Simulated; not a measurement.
AlMe2Br (C2H6AlBr). Charge 0, multiplicity 1. Geometry PBE0-D4/def2-SVP.

```
atom   x (Å)   y (Å)   z (Å)
 Al1   0.577   0.222   0.017
  C2  -0.095  -0.675   1.609
  H3  -0.294  -1.740   1.397
  H4  -1.055  -0.238   1.932
  H5   0.607  -0.626   2.455
  C6  -0.440   0.466  -1.625
  H7  -1.298   1.139  -1.450
  H8  -0.862  -0.491  -1.975
  H9   0.162   0.895  -2.440
Br10   2.698   1.047   0.081
```

The 6-31G sets use Cartesian d functions. B3LYP takes the VWN-RPA correlation.

Q: Estimate the orbital energies around the gap (eV) with r2SCAN-D4/def2-TZVP, B3LYP-D4/6-31G, PBE0-D4/def2-SVP, PBE0-D4/def2-TZVP, r2SCAN0-D4/def2-TZVP.

A: 
```tsv
orbital	r2SCAN-D4/def2-TZVP	B3LYP-D4/6-31G	PBE0-D4/def2-SVP	PBE0-D4/def2-TZVP	r2SCAN0-D4/def2-TZVP
HOMO−5	-9.97	-10.89	-11.05	-11.12	-11.36
HOMO−4	-9.96	-10.85	-11.02	-11.08	-11.32
HOMO−3	-7.93	-8.62	-8.86	-8.89	-9.10
HOMO−2	-7.65	-8.43	-8.59	-8.66	-8.87
HOMO−1	-7.54	-8.06	-8.34	-8.46	-8.69
HOMO	-6.82	-7.43	-7.69	-7.78	-7.98
LUMO	-1.22	-1.11	-0.73	-0.78	-0.60
LUMO+1	-0.37	-0.14	0.21	-0.09	0.20
LUMO+2	1.14	1.35	1.83	1.33	1.70
LUMO+3	1.56	1.88	2.26	1.59	2.05
LUMO+4	2.65	3.27	3.45	2.60	3.12
LUMO+5	2.65	3.31	3.63	2.63	3.15
```

Timing: 5 timed runs behind this (inputs of 10 atoms) took 0.95 to 3.3 s of wall time each (median 2.5 s), on 4 threads of Intel Xeon Platinum 8488C. Of these: B3LYP-D4/6-31G single point, 0.95 s; r2SCAN0-D4/def2-TZVP single point, 3.3 s. The times give a sense of scale, and aren't a controlled comparison. The hosts were shared with other jobs. The program was a development build.
